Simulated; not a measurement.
Values are calculated unless marked as measured or tabulated.
The tennessine ion Ts35+, configuration [Xe] 4f14 5d(3/2: 4, 5/2: 5) 5f(5/2: 5, 7/2: 0) (not the ground configuration).

Code: a radial shooting solver on a logarithmic mesh with Libxc functionals. Model: Dirac Kohn-Sham, PBE, spin-unpolarised, spherical densities, finite nucleus; Fermi nuclear charge, rms radius 6.13 fm (estimated from 0.836 A^(1/3) + 0.57 fm).

Energy parts (hartree):
part                        energy
total                  -52968.4210
kinetic                 80198.6819
electron-nucleus      -147646.3303
Hartree                 15204.6289
exchange-correlation     -725.4015

Orbitals (lengths in bohr, moments of r in powers of bohr):
orbital,occ.,eigenvalue (hartree),<r^4>
1s1/2,2,-7984.478,4.665e-08
2s1/2,2,-1690.561,5.386e-06
2p1/2,2,-1657.242,2.684e-06
2p3/2,4,-1141.700,9.588e-06
3s1/2,2,-486.2082,0.0001966
3p1/2,2,-468.1226,0.0001547
3p3/2,4,-342.3153,0.0003850
3d3/2,4,-312.2697,0.0002288
3d5/2,6,-292.0953,0.0002850
4s1/2,2,-168.7912,0.003630
4p1/2,2,-159.5249,0.003419
4p3/2,4,-122.8053,0.007357
4d3/2,4,-108.0487,0.006788
4d5/2,6,-102.3992,0.008073
4f5/2,6,-83.21113,0.006209
4f7/2,8,-81.50710,0.006720
5s1/2,2,-71.75213,0.04656
5p1/2,2,-67.38310,0.04866
5p3/2,4,-55.69220,0.09373
5d3/2,4,-49.06037,0.1070
5d5/2,5,-47.31412,0.1230
5f5/2,5,-39.15256,0.1498
5f7/2,0,-38.67435,0.1583

The highest occupied level is 5f5/2 at -1065.4 eV. The density falls to 0.001 e/bohr^3 at r = 1.34 bohr. The electron density at the nucleus is 5.546e+07 e/bohr^3. Summed over all electrons, <r^2> = 8.305 bohr^2, which gives a Langevin (diamagnetic) susceptibility term of -6.58 x 10^-6 cm^3/mol.

The run behind this took 0.21 s of wall time on one thread (processor not recorded).
